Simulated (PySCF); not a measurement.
C$_{2}$H$_{2}$N, charge -1, singlet, geometry from GFN2-xTB of the parent state (a state made from the parent by changing its charge) (in this run its highest filled SCF level lies above zero, so its values depend strongly on the basis, on diffuse functions most of all); B3LYP/6-31G run with PySCF.

Here is a job for PySCF.
```python
from pyscf import gto, scf, dft

mol = gto.Mole()
mol.atom = '''
    C    -1.173721    0.034681    0.008561
    C     0.180106   -0.005322   -0.001314
    N     1.342186   -0.039659   -0.009789
    H    -1.689225    0.977460    0.039575
    H    -1.744385   -0.876005   -0.014531
'''
mol.basis = '6-31g'
mol.charge = -1
mol.spin = 0
mol.verbose = 5
mol.build()

mf = dft.RKS(mol)
mf.xc = 'b3lyp'
mf.kernel()
```

What the program printed (banner, timings and long lists left out):

```
PySCF version 2.14.0

[INPUT] verbose = 5
[INPUT] max_memory = 4000
[INPUT] num. atoms = 5
[INPUT] num. electrons = 22
[INPUT] charge = -1
[INPUT] spin (= nelec alpha-beta = 2S) = 0
[INPUT] symmetry False subgroup None
[INPUT] Mole.unit = angstrom
[INPUT] Symbol           X                Y                Z      unit          X                Y                Z       unit  Magmom
[...]
[INPUT] ---------------- BASIS SET ----------------
[INPUT] l, kappa, [nprim/nctr], expnt,             c_1 c_2 ...
[INPUT] C
[...]
                                457.36951         0.0140373
                                103.94869         0.0688426
                                29.210155         0.2321844
                                9.286663          0.4679413
                                3.163927          0.362312
[...]
                                1.8812885         -0.1608542
                                0.5442493         1.1434564
[...]
                                1.8812885         0.316424
                                0.5442493         0.7443083
[...]
[INPUT] N
[...]
                                627.4579          0.013995
                                142.9021          0.068587
                                40.23433          0.232241
                                12.82021          0.46907
                                4.390437          0.360455
[...]
                                2.71628           -0.169118
                                0.772218          1.145852
[...]
                                2.71628           0.323907
                                0.772218          0.740895
[...]
[INPUT] H
[...]
                                2.8253937         0.23472695
                                0.6401217         0.81375733
[...]
nuclear repulsion = 53.527070372302
number of shells = 19
number of NR pGTOs = 74
number of NR cGTOs = 31
basis = 6-31g
ecp = {}

******** <class 'pyscf.dft.rks.RKS'> ********
method = RKS
initial guess = minao
damping factor = 0
level_shift factor = 0
DIIS = <class 'pyscf.scf.diis.CDIIS'>
diis_start_cycle = 1
diis_space = 8
diis_damp = 0
SCF conv_tol = 1e-09
SCF conv_tol_grad = None
SCF max_cycles = 50
direct_scf = True
direct_scf_tol = 1e-13
XC library pyscf.dft.libxc version 7.1.2
    S. Lehtola, C. Steigemann, M. J. T. Oliveira, and M. A. L. Marques,  SoftwareX 7, 1–5 (2018)
XC functionals = b3lyp
    P. J. Stephens, F. J. Devlin, C. F. Chabalowski, and M. J. Frisch,  J. Phys. Chem. 98, 11623 (1994)
radial grids:
    Treutler-Ahlrichs [JCP 102, 346 (1995); DOI:10.1063/1.469408] (M4) radial grids

becke partition: Becke, JCP 88, 2547 (1988); DOI:10.1063/1.454033
pruning grids: <function nwchem_prune>
grids dens level: 3
symmetrized grids: False
atomic radii adjust function: <function treutler_atomic_radii_adjust>
small_rho_cutoff = 0
Set gradient conv threshold to 3.16228e-05
Initial guess from minao.
atom C rad-grids = 75, ang-grids = [ 50  50  50  50  50  50  50  50  50  50  50  50  50  50  50  50  50  50
  50  50  50  50  86  86  86  86  86  86  86  86  86  86 266 266 266 266
 266 266 302 302 302 302 302 302 302 302 302 302 302 302 302 302 302 302
 302 302 302 302 266 266 266 266 266 266 266 266 266 266 266 266 266 266
 266 266 266]
atom N rad-grids = 75, ang-grids = [ 50  50  50  50  50  50  50  50  50  50  50  50  50  50  50  50  50  50
  50  50  50  50  50  86  86  86  86  86  86  86  86  86  86 266 266 266
 266 266 266 266 302 302 302 302 302 302 302 302 302 302 302 302 302 302
 302 302 302 302 302 302 266 266 266 266 266 266 266 266 266 266 266 266
 266 266 266]
atom H rad-grids = 50, ang-grids = [ 50  50  50  50  50  50  50  50  50  50  50  50  50  50  50  86  86  86
  86 266 266 266 266 266 302 302 302 302 302 302 302 302 302 302 302 302
 302 266 266 266 266 266 266 266 266 266 266 266 266 266]
tot_boxes 1512, boxes in each direction [12 10  7]
Padding 6 grids
tot grids = 61760
nelec by numeric integration = 20.990614961503507
[...]
  -0.23512536  -0.19721649  -0.10293412  -0.09004437  -0.0653741
   0.07674394   0.28932105   0.34016148   0.37520856   0.4322636
   0.50198155   0.53751531   0.78608062   0.79856377   0.87192014
   0.8826714    0.92091943   0.9357024    1.00869452   1.07666905
   1.1192373    1.2016115    1.2571815    1.3608021    1.46357077
   1.94760208]
nelec by numeric integration = 21.999997217816148
E1 = -289.07481879703715  E2 = 103.46859476106478  Ecoul = 122.2178216115876  Exc = -18.74922685052282
cycle= 5 E= -132.07915366367  delta_E= -0.000166  |g|= 0.0126  |ddm|= 0.0501
[...]
  mo_energy =
[-14.04396089  -9.9550866   -9.9042818   -0.64957637  -0.46504182
  -0.23514683  -0.19762306  -0.10095604  -0.0883851   -0.06373309
   0.07680649   0.29091041   0.33962037   0.37688624   0.43220438
   0.50301025   0.53752255   0.78685305   0.80057189   0.87254098
   0.8832379    0.92165692   0.93683356   1.00970324   1.07826861
   1.11898673   1.20062617   1.25700464   1.362634     1.46517117
   1.94899712]
nelec by numeric integration = 21.999997206304904
E1 = -289.04463181930436  E2 = 103.43836218502923  Ecoul = 122.18539548704321  Exc = -18.747033302013982
cycle= 6 E= -132.079199261973  delta_E= -4.56e-05  |g|= 0.00103  |ddm|= 0.0173
[...]
  mo_energy =
[-14.0441636   -9.95509607  -9.90425994  -0.64976586  -0.46498451
  -0.23506247  -0.19753127  -0.10105212  -0.08858267  -0.06383727
   0.07677512   0.29086192   0.33971456   0.37682847   0.43225409
   0.50293849   0.53760959   0.78685095   0.8005377    0.87244689
   0.88323785   0.92165136   0.93680857   1.00961769   1.07811208
   1.11901404   1.20074243   1.25706352   1.36259876   1.46513048
   1.94884114]
nelec by numeric integration = 21.999997207313378
E1 = -289.0458643551033  E2 = 103.43959443238397  Ecoul = 122.18680199937731  Exc = -18.74720756699334
cycle= 7 E= -132.079199550417  delta_E= -2.88e-07  |g|= 7.77e-05  |ddm|= 0.0018
[...]
  mo_energy =
[-14.04417635  -9.95509409  -9.90428013  -0.64976029  -0.46499982
  -0.23508393  -0.19755391  -0.1010456   -0.08856877  -0.06383172
   0.07676327   0.29086132   0.33969417   0.37682899   0.43223957
   0.50294159   0.53759025   0.78684454   0.80054049   0.87244936
   0.88323      0.92164435   0.93680634   1.00961836   1.07812145
   1.1189991    1.20071308   1.25704588   1.36259349   1.46512502
   1.94885054]
nelec by numeric integration = 21.99999720718193
E1 = -289.04586315325224  E2 = 103.4395932277789  Ecoul = 122.18680947603787  Exc = -18.74721624825896
cycle= 8 E= -132.079199553171  delta_E= -2.75e-09  |g|= 1.42e-05  |ddm|= 0.000161
[...]
  mo_energy =
[-14.04417637  -9.9550915   -9.90427926  -0.64975992  -0.46499813
  -0.2350812   -0.19755095  -0.10104556  -0.08857107  -0.06383152
   0.07676372   0.29086153   0.3396966    0.37682917   0.43224122
   0.50294139   0.53759269   0.78684524   0.80054086   0.87244855
   0.88323099   0.9216455    0.9368069    1.00961824   1.07812025
   1.1190006    1.20071667   1.25704824   1.3625941    1.46512605
   1.94884927]
nelec by numeric integration = 21.999997207190468
E1 = -289.0458673220099  E2 = 103.4395973964551  Ecoul = 122.18681398528469  Exc = -18.747216588829588
cycle= 9 E= -132.079199553253  delta_E= -8.15e-11  |g|= 1.35e-06  |ddm|= 3.01e-05
[...]
  mo_energy =
[-14.04417528  -9.9550913   -9.90428004  -0.64975943  -0.46499833
  -0.23508149  -0.19755127  -0.10104524  -0.08857042  -0.06383119
   0.07676367   0.29086176   0.33969631   0.37682939   0.43224106
   0.50294156   0.53759247   0.7868452    0.80054101   0.87244879
   0.88323093   0.92164549   0.93680699   1.00961851   1.07812073
   1.1190004    1.20071619   1.25704806   1.36259422   1.4651262
   1.94884971]
nelec by numeric integration = 21.999997207186954
E1 = -289.04586430315857  E2 = 103.4395943776052  Ecoul = 122.1868105547284  Exc = -18.747216177123185
Extra cycle  E= -132.079199553251  delta_E= 1.42e-12  |g|= 2.81e-06  |ddm|= 5.86e-06
converged SCF energy = -132.079199553251
```
